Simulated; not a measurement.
Species: Lu IV. Configuration: [Xe] 4f14 (the NIST ground configuration).

Calculated with a radial shooting solver on a logarithmic mesh with Libxc functionals: Dirac Kohn-Sham, BLYP, spin-unpolarised, spherical densities, finite nucleus; Fermi nuclear charge, rms radius 5.37 fm.

Energy parts (Ry):
| part | energy |
|---|---|
| total | -29157.2289 |
| kinetic | 32492.1901 |
| electron-nucleus | -72365.4053 |
| Hartree | 11320.6977 |
| exchange-correlation | -604.7115 |

Orbitals (lengths in bohr, moments of r in powers of bohr):
orbital	occ.	eigenvalue (Ry)	<r>
1s1/2	2	-4643.421	0.01932
2s1/2	2	-791.5939	0.08124
2p1/2	2	-755.8014	0.06740
2p3/2	4	-673.6405	0.07501
3s1/2	2	-180.8654	0.2122
3p1/2	2	-164.9984	0.2020
3p3/2	4	-147.4752	0.2162
3d3/2	4	-120.4834	0.1898
3d5/2	6	-116.6570	0.1942
4s1/2	2	-37.54204	0.4779
4p1/2	2	-31.07749	0.4850
4p3/2	4	-27.08876	0.5178
4d3/2	4	-16.44894	0.5410
4d5/2	6	-15.72101	0.5526
4f5/2	6	-2.70724	0.7097
4f7/2	8	-2.59485	0.7242
5s1/2	2	-6.42117	1.167
5p1/2	2	-4.61947	1.301
5p3/2	4	-4.09908	1.405
5d3/2	0	-1.87432	2.036
5d5/2	0	-1.83231	2.083
6s1/2	0	-1.83228	2.869
6p1/2	0	-1.42778	3.302
6p3/2	0	-1.34393	3.478

The highest occupied level is 4f7/2 at -35.305 eV. The electron density at the nucleus is 1.112e+06 e/bohr^3. For comparison, the ionisation energy in NIST's Atomic Spectra Database is 45.25 eV (semi-empirical). In exact Kohn-Sham theory the highest level is minus the ionisation energy, but local and semilocal functionals leave it too shallow, through self-interaction and a potential that decays too fast; potentials with the right tail come closer. The density falls to 0.001 e/bohr^3 at r = 3.07 bohr. Summed over all electrons, <r^2> = 32.01 bohr^2, which gives a Langevin (diamagnetic) susceptibility term of -25.4 x 10^-6 cm^3/mol.

The calculation behind this needed 0.21 s of wall time on one thread (processor not recorded).
